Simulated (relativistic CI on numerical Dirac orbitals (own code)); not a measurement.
# Energy levels of Hs XCVII

Method of calculation: Dirac-Coulomb-Breit CI, separate exchange-only KLI orbitals for each configuration, a model potential for QED, unscaled Slater integrals (own radial code, finite nucleus).

CI space (outside the closed core [Ne]): 3s², 3s3p, 3p², 3s3d, 3d², 3p3d, 3p4s, 3s4s, 3d4s, 3s4p, 3s4d, 3s4f, 3s5s, 3s5p, 4s², 3s5d. Levels of other configurations are missing.

| No. | Configuration | Term | J | E (eV) | % | Lifetime (s) | jj configuration (%) |
| --- | --- | --- | --- | --- | --- | --- | --- |
| 1 | 3s² | ¹S | 0 | 0.00 | 99 |  | closed (99) |
| 2 | 3s3p | ³P° | 0 | 262.17 | 100 |  | 3s 3p1/2 (100) |
| 3 | 3s3p | ³P° | 1 | 290.00 | 68 | 2.12e-11 | 3s 3p1/2 (100) |
| 4 | 3p² | ³P | 0 | 619.81 | 67 | 3.51e-12 | 3p1/2^2 (99) |
| 5 | 3s3p | ³P° | 2 | 2749.90 | 100 | 1.36e-11 | 3s 3p3/2 (100) |
| 6 | 3s3p | ¹P° | 1 | 2810.21 | 68 | 7.87e-15 | 3s 3p3/2 (100) |
| 7 | 3p² | ¹D | 2 | 3063.94 | 41 | 1.91e-13 | 3p1/2 3p3/2 (61) |
| 8 | 3p² | ³P | 1 | 3080.16 | 97 | 1.17e-14 | 3p1/2 3p3/2 (97) |
| 9 | 3s3d | ³D | 1 | 3094.12 | 97 | 1.23e-14 | 3s 3d3/2 (97) |
| 10 | 3s3d | ³D | 2 | 3133.18 | 43 | 6.24e-15 | 3s 3d3/2 (61) |
| 11 | 3p3d | ³F° | 2 | 3371.34 | 75 | 7.43e-12 | 3p1/2 3d3/2 (100) |
| 12 | 3p3d | ³D° | 1 | 3436.47 | 51 | 1.05e-14 | 3p1/2 3d3/2 (100) |
| 13 | 3s3d | ³D | 3 | 3562.64 | 100 | 4.53e-13 | 3s 3d5/2 (100) |
| 14 | 3s3d | ¹D | 2 | 3590.34 | 64 | 2.68e-13 | 3s 3d5/2 (99) |
| 15 | 3p3d | ³P° | 2 | 3876.72 | 48 | 4.24e-13 | 3p1/2 3d5/2 (100) |
| 16 | 3p3d | ³F° | 3 | 3883.25 | 46 | 4.95e-13 | 3p1/2 3d5/2 (100) |
| 17 | 3p² | ³P | 2 | 5578.52 | 66 | 5.33e-15 | 3p3/2^2 (100) |
| 18 | 3p² | ¹S | 0 | 5611.46 | 67 | 5.37e-15 | 3p3/2^2 (100) |
| 19 | 3p3d | ³D° | 2 | 5886.18 | 53 | 6.09e-15 | 3p3/2 3d3/2 (100) |
| 20 | 3p3d | ³F° | 3 | 5900.85 | 52 | 6.34e-15 | 3p3/2 3d3/2 (100) |
| 21 | 3p3d | ³P° | 1 | 5902.64 | 55 | 6.03e-15 | 3p3/2 3d3/2 (100) |
| 22 | 3p3d | ³P° | 0 | 5903.25 | 100 | 6.00e-15 | 3p3/2 3d3/2 (100) |
| 23 | 3d² | ³F | 2 | 6212.31 | 69 | 7.10e-15 | 3d3/2^2 (100) |
| 24 | 3d² | ³P | 0 | 6258.33 | 63 | 6.82e-15 | 3d3/2^2 (100) |
| 25 | 3p3d | ³F° | 4 | 6337.24 | 100 | 1.11e-14 | 3p3/2 3d5/2 (100) |
| 26 | 3p3d | ¹D° | 2 | 6355.66 | 45 | 1.04e-14 | 3p3/2 3d5/2 (100) |
| 27 | 3p3d | ³D° | 3 | 6382.96 | 69 | 1.05e-14 | 3p3/2 3d5/2 (100) |
| 28 | 3p3d | ¹P° | 1 | 6404.43 | 61 | 1.00e-14 | 3p3/2 3d5/2 (100) |
| 29 | 3d² | ³F | 3 | 6675.01 | 100 | 1.39e-14 | 3d3/2 3d5/2 (100) |
| 30 | 3d² | ³P | 2 | 6693.52 | 50 | 1.34e-14 | 3d3/2 3d5/2 (100) |
| 31 | 3d² | ¹G | 4 | 6697.42 | 78 | 1.44e-14 | 3d3/2 3d5/2 (100) |
| 32 | 3d² | ³P | 1 | 6704.66 | 100 | 1.32e-14 | 3d3/2 3d5/2 (100) |
| 33 | 3d² | ³F | 4 | 7151.15 | 78 | 2.38e-13 | 3d5/2^2 (100) |
| 34 | 3d² | ¹D | 2 | 7169.32 | 48 | 2.09e-13 | 3d5/2^2 (100) |
| 35 | 3d² | ¹S | 0 | 7213.24 | 63 | 1.61e-13 | 3d5/2^2 (100) |
| 36 | 3s4s | ³S | 1 | 8503.66 | 100 | 1.95e-15 | 3s 4s (100) |
| 37 | 3s4s | ¹S | 0 | 8532.56 | 100 | 1.99e-15 | 3s 4s (100) |
| 38 | 3s4p | ³P° | 0 | 8637.85 | 100 | 6.55e-15 | 3s 4p1/2 (100) |
| 39 | 3s4p | ³P° | 1 | 8639.49 | 67 | 2.22e-15 | 3s 4p1/2 (100) |
| 40 | 3p4s | ³P° | 0 | 8811.39 | 100 | 2.52e-15 | 3p1/2 4s (100) |
| 41 | 3p4s | ³P° | 1 | 8813.54 | 67 | 2.19e-15 | 3p1/2 4s (100) |
| 42 | 3s4p | ³P° | 2 | 9644.56 | 100 | 1.14e-14 | 3s 4p3/2 (100) |
| 43 | 3s4p | ¹P° | 1 | 9652.66 | 67 | 5.31e-15 | 3s 4p3/2 (100) |
| 44 | 3s4d | ³D | 1 | 9770.32 | 100 | 2.01e-15 | 3s 4d3/2 (100) |
| 45 | 3s4d | ³D | 2 | 9771.16 | 61 | 2.00e-15 | 3s 4d3/2 (100) |

Energies count from the lowest computed level; ° marks odd parity; lifetimes are radiative, by E1, M1, E2, M2 decay to levels of this space only; some are left blank where a channel outside the calculation adds to the decay or the decay crosses a small, uncertain gap. Filled j subshells are mostly left out of the jj labels.

The mean weight of the leading LS term, summed over parents, in these 45 levels is 74 %, and that of the leading jj configuration (from the same eigenvectors) 98 %, so jj coupling describes them better and the LS labels are nominal.

At this charge energies of transitions that change n are usually good to better than 1 %, and those within a shell (Δn = 0) to a few per cent.

LS names give the leading component of a level, which can be under half, so a name can repeat, a term be missing and a line seem to break the LS rules.

Time and hardware: the calculation behind this took 0.45 s of wall time on one thread (processor not recorded).
